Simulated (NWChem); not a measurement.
Isomers of C2H3NO2Si, each optimised at PBE0/def2-SVP with NWChem, gas phase unless a solvent is named. Flexible species stand in one conformer each, which need not be the lowest.  Relative energies count from the lowest isomer at each level and are electronic, without zero-point energy, on those geometries.

A: N(=C=O)[SiH2]C=O
B: O=C[Si@H]1N=CO1
C: O=C1N=C[SiH2]O1
D: [SiH2]1OC(C=N1)=O

Task: Rank them by relative energy, CAM-B3LYP/def2-SVP (kcal/mol), lowest first.

Result: D (0.0), C (13.1), A (15.8), B (41.8)
